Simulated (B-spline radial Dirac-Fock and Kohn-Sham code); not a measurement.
**Compton profile of Rn²⁺**

System: the Rn²⁺ ion in the configuration 1s2 2s2 2p6 3s2 3p6 3d10 4s2 4p6 4d10 4f14 5s2 5p6 5d10 6s2 6p4, inside a Watson sphere of charge -2 and radius 2.2 Å (a model of the Madelung potential; inside it an electron's potential energy is raised by 13.1 eV).

Input file task.json (cfg lists n, l and occupation; rrms is the nuclear radius in fm):

```json
{"items": [{
  "Z": 86,
  "q": 2,
  "cfg": [[1, 0, 2], [2, 0, 2], [2, 1, 6], [3, 0, 2], [3, 1, 6], [3, 2, 10], [4, 0, 2], [4, 1, 6], [4, 2, 10], [4, 3, 14], [5, 0, 2], [5, 1, 6], [5, 2, 10], [6, 0, 2], [6, 1, 4]],
  "A": 222,
  "rrms": 5.6915,
  "watson": [-2, 2.2],
  "do": ["scatter"],
  "s": [0.0, 0.04, 0.05, 0.06, 0.08, 0.1, 0.13, 0.16, 0.21, 0.27, 0.34, 0.44, 0.56, 0.71, 0.91, 1.17, 1.49, 1.91, 2.44, 3.12, 3.99, 5.11, 6.53],
  "pz": [0, 0.1, 0.2, 0.3, 0.4, 0.5, 0.6, 0.8, 1.0, 1.2, 1.4, 1.6, 1.8, 2.0, 2.5, 3.0, 4.0, 5.0, 7.0, 10.0, 15.0, 20.0, 30.0, 40.0, 60.0, 100.0],
  "hv_scatter": [5000, 8047.8, 10000, 17479.3, 50000, 100000, 500000, 1000000]
}]}
```

Command: `python xray_run.py task.json out`

The computed values come from a B-spline atomic structure program: the impulse approximation on configuration-average Dirac-Fock orbitals. pz is in atomic units of momentum; subshell profiles are per electron, for a selection of subshells; open shells are spread over both j values by their weights.

```csv
pz,J total,J 4p1/2,J 5d5/2,J 6s1/2,J 6p3/2
0,10.20,0.0814,0.184,0.722,0.560
0.1,10.16,0.0814,0.184,0.704,0.560
0.2,10.04,0.0814,0.184,0.653,0.556
0.3,9.828,0.0814,0.184,0.576,0.543
0.4,9.523,0.0814,0.184,0.485,0.513
0.5,9.140,0.0814,0.184,0.390,0.466
0.6,8.708,0.0814,0.184,0.300,0.405
0.8,7.830,0.0814,0.183,0.162,0.268
1,7.093,0.0813,0.180,0.0863,0.151
1.2,6.549,0.0811,0.175,0.0570,0.0761
1.4,6.146,0.0808,0.168,0.0507,0.0389
1.6,5.807,0.0804,0.157,0.0504,0.0248
1.8,5.482,0.0798,0.143,0.0483,0.0215
2,5.151,0.0790,0.128,0.0428,0.0213
2.5,4.329,0.0761,0.0872,0.0233,0.0180
3,3.646,0.0717,0.0526,0.0101,0.0109
4,2.838,0.0589,0.0152,0.00474,0.00265
5,2.406,0.0433,0.00604,0.00422,0.00163
7,1.705,0.0177,0.00499,0.00114,0.00108
10,0.9805,0.00583,0.00185,0.000509,0.000194
15,0.4835,0.00462,0.000339,0.000144,0.000126
20,0.2741,0.00174,0.000306,4.73e-05,3.82e-05
30,0.1083,0.000319,9.97e-05,2.62e-05,9.98e-06
40,0.05132,0.000288,2.28e-05,5.19e-06,7.70e-06
60,0.01665,0.000106,1.50e-06,1.45e-06,1.88e-06
100,0.003742,1.16e-05,< 1e-6,< 1e-6,< 1e-6
```

J(0) = 10.20. The 6p3/2 subshell gives the largest part, 15 %.

Mean momentum ⟨p⟩ by subshell (a.u.): 1s1/2 98.3, 2s1/2 35.0, 2p1/2 45.7, 2p3/2 38.2, 3s1/2 17.5, 3p1/2 20.9, 3p3/2 18.6, 3d3/2 22.4, 3d5/2 21.7, 4s1/2 9.24, 4p1/2 10.4, 4p3/2 9.46, 4d3/2 10.6, 4d5/2 10.3, 4f5/2 11.0, 4f7/2 10.9, 5s1/2 4.31, 5p1/2 4.60, 5p3/2 4.16, 5d3/2 4.06, 5d5/2 3.92, 6s1/2 1.65, 6p1/2 1.65, 6p3/2 1.46.
